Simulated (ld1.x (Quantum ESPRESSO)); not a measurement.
**Logarithmic derivatives: astatine (At), TM**

```json
{
 "Element": "At (Z = 85)",
 "Generator": "ld1.x (Quantum ESPRESSO) 7.5",
 "Type": "norm-conserving Troullier–Martins (Kleinman–Bylander form)",
 "Functional": "PBEsol",
 "Relativity": "scalar-relativistic",
 "Frozen core": "[Xe] 4f14 5d10",
 "Valence charge": "7",
 "Reference configuration": "6s2 6p5",
 "Partial waves": "6p (bound): rc 1.95 bohr; 6s (bound): rc 1.80 bohr",
 "Local potential": "the s channel",
 "Core correction": "Bessel-smoothed model core inside 1.50 bohr"
}
```

The phase is arctan(r·u′/u) with u = r·R(r), unwrapped; energies in Ry, scanned from -3 to 5 Ry. A pole is an energy at which the radial function vanishes at the test radius. The pseudo phase is shifted by a multiple of π to meet the all-electron one at the reference energy, and phase errors are pseudo minus all-electron; the curves can meet again beyond the range given. Levels narrower than the energy grid can be missing from the lists of poles.

**Question.** For each channel, where are the poles, and over which energies does the pseudopotential scatter like the atom?

**Answer.**

| channel | radius (bohr) | reference energy (Ry) | poles, all-electron | poles, pseudo | unbroken range about the reference energy with phases within 0.05 rad | phase error 1 Ry above the reference energy (rad) |
| --- | --- | --- | --- | --- | --- | --- |
| s | 2.15 | -1.43 | 1.00 | 0.92 | below 3.7 | -0.002 |
| p | 2.15 | -0.49 | 3.60 | 3.15 | below 4.5 | -0.011 |

Phases in the s channel:

```json
{"E (Ry)": "-3.00", "all-electron": "0.987", "pseudo": "0.982"}
{"E (Ry)": "-2.52", "all-electron": "0.728", "pseudo": "0.723"}
{"E (Ry)": "-2.04", "all-electron": "0.130", "pseudo": "0.125"}
{"E (Ry)": "-1.56", "all-electron": "-0.702", "pseudo": "-0.702"}
{"E (Ry)": "-1.08", "all-electron": "-1.141", "pseudo": "-1.141"}
{"E (Ry)": "-0.60", "all-electron": "-1.337", "pseudo": "-1.339"}
{"E (Ry)": "-0.12", "all-electron": "-1.443", "pseudo": "-1.446"}
{"E (Ry)": "0.36", "all-electron": "-1.510", "pseudo": "-1.514"}
{"E (Ry)": "0.84", "all-electron": "-1.558", "pseudo": "-1.564"}
{"E (Ry)": "1.32", "all-electron": "-1.595", "pseudo": "-1.604"}
{"E (Ry)": "1.80", "all-electron": "-1.627", "pseudo": "-1.639"}
{"E (Ry)": "2.28", "all-electron": "-1.656", "pseudo": "-1.672"}
{"E (Ry)": "2.76", "all-electron": "-1.684", "pseudo": "-1.707"}
{"E (Ry)": "3.24", "all-electron": "-1.713", "pseudo": "-1.746"}
{"E (Ry)": "3.72", "all-electron": "-1.744", "pseudo": "-1.794"}
{"E (Ry)": "4.20", "all-electron": "-1.781", "pseudo": "-1.859"}
{"E (Ry)": "4.68", "all-electron": "-1.827", "pseudo": "-1.961"}
```

The calculation behind this took 1.2 s on one thread (processor not recorded).
